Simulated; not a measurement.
Results of a calculation; reference values are marked as such.
Species: Ac35+. Configuration: [Kr] 4d10 4f8 (the NIST ground configuration). Code: a radial shooting solver on a logarithmic mesh with Libxc functionals. Model: Dirac Kohn-Sham, BLYP, spin-unpolarised, spherical densities, finite nucleus; open shells fill j = l - 1/2 first; Fermi nuclear charge, rms radius 5.6697 fm.

Unscreened Slater integrals over Kohn-Sham orbitals (hartree). Large and small components are both included.

| integral | value |
|---|---|
| F0(4f7/2,4f7/2) | 2.6699 |
| F2(4f7/2,4f7/2) | 1.4121 |
| F4(4f7/2,4f7/2) | 0.92086 |
| F6(4f7/2,4f7/2) | 0.67352 |
| F0(4f7/2,4f5/2) | 2.6853 |
| F2(4f7/2,4f5/2) | 1.4179 |
| F4(4f7/2,4f5/2) | 0.92407 |
| G2(4f7/2,4f5/2) | 1.4047 |
| G4(4f7/2,4f5/2) | 0.91586 |
| G6(4f7/2,4f5/2) | 0.66981 |
| F0(4f7/2,4d5/2) | 2.5647 |
| F2(4f7/2,4d5/2) | 1.2801 |
| F4(4f7/2,4d5/2) | 0.83151 |
| G1(4f7/2,4d5/2) | 1.3418 |
| G3(4f7/2,4d5/2) | 0.91543 |
| G5(4f7/2,4d5/2) | 0.66944 |
| F0(4f7/2,4d3/2) | 2.5997 |
| F2(4f7/2,4d3/2) | 1.3035 |
| G3(4f7/2,4d3/2) | 0.93970 |
| G5(4f7/2,4d3/2) | 0.68520 |
| F0(4f5/2,4f5/2) | 2.7010 |
| F2(4f5/2,4f5/2) | 1.4241 |
| F4(4f5/2,4f5/2) | 0.92766 |
| F0(4f5/2,4d5/2) | 2.5779 |
| F2(4f5/2,4d5/2) | 1.2803 |
| F4(4f5/2,4d5/2) | 0.82961 |
| G1(4f5/2,4d5/2) | 1.3291 |
| G3(4f5/2,4d5/2) | 0.90720 |
| G5(4f5/2,4d5/2) | 0.66350 |
| F0(4f5/2,4d3/2) | 2.6135 |
| F2(4f5/2,4d3/2) | 1.3045 |
| G1(4f5/2,4d3/2) | 1.3881 |
| G3(4f5/2,4d3/2) | 0.94116 |
| F0(4d5/2,4d5/2) | 2.5104 |
| F2(4d5/2,4d5/2) | 1.2805 |
| F4(4d5/2,4d5/2) | 0.86854 |
| F0(4d5/2,4d3/2) | 2.5416 |
| F2(4d5/2,4d3/2) | 1.2928 |
| G2(4d5/2,4d3/2) | 1.2839 |
| G4(4d5/2,4d3/2) | 0.87112 |
| F0(4d3/2,4d3/2) | 2.5744 |
| F2(4d3/2,4d3/2) | 1.3080 |

The calculation behind this needed 0.13 s on one thread (processor not recorded).
